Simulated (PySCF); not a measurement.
**Nuclear quadrupole coupling in [NbO2(OH)2]-**

[NbO2(OH)2]- (charge -1 and singlet state).
Structure used (PBE0-D3(BJ)/def2-SVP), in Å, numbered top down from 1:
```xyz
7
H2NbO4 angstrom
Nb     0.214    0.098    0.420
O      0.395    0.449    2.124
O      1.764    0.063   -0.400
O     -0.895    1.486   -0.460
H     -0.565    1.773   -1.316
O     -0.646   -1.671    0.172
H     -0.267   -2.198   -0.538
```

Field gradients from the PBE0/pcSseg-1 (def2-TZVP on Nb) density (PySCF, non-relativistic but for the core potentials past Kr), principal values in atomic units, ordered |Vxx| ≤ |Vyy| ≤ |Vzz|:

| atom | Vxx | Vyy | Vzz |
| --- | --- | --- | --- |
| O2 | 0.0056 | 0.3305 | -0.3361 |
| O3 | -0.0300 | -0.4526 | 0.4827 |
| O4 | -0.5849 | -0.8799 | 1.4648 |
| O6 | -0.5847 | -0.8796 | 1.4644 |

Find the asymmetry η = (Vxx − Vyy)/Vzz and the couplings χ = eQV/h (234.96 MHz × Q in barn × V in au), with Q(17O) = −0.0256 b.

| atom | environment | nucleus | η | χzz (MHz) | χxx (MHz) | χyy (MHz) |
| --- | --- | --- | --- | --- | --- | --- |
| O2 | oxygen bonded to Nb | 17O | 0.97 | 2.021 | -0.034 | -1.988 |
| O3 | oxygen bonded to Nb | 17O | 0.88 | -2.903 | 0.181 | 2.723 |
| O4 | oxygen bonded to Nb and H | 17O | 0.20 | -8.81 | 3.52 | 5.29 |
| O6 | oxygen bonded to Nb and H | 17O | 0.20 | -8.81 | 3.52 | 5.29 |

At O2 η is above 0.9: Vyy and Vzz are nearly equal in size and opposite in sign, so a small change could swap them and flip the sign of χzz. The tensor is traceless: Vxx + Vyy + Vzz = 0.

What is Vzz at O6 in SI units (1 au = 9.71736 × 10²¹ V/m²)?

1.4644 au = 14.230 × 10²¹ V/m².

Isolated species at its PBE0-D3(BJ)/def2-SVP geometry, gas phase. Atoms past krypton carry effective core potentials; spin–orbit coupling is left out. The pcSseg-1 basis has no diffuse functions, a weakness for an anion. With a basis this small, the couplings can be 20 % off.

The PBE0/pcSseg-1 Nb:def2-TZVP NMR shielding run behind this (7 atoms in its input) took 7.8 s of wall time on one thread (processor not recorded).
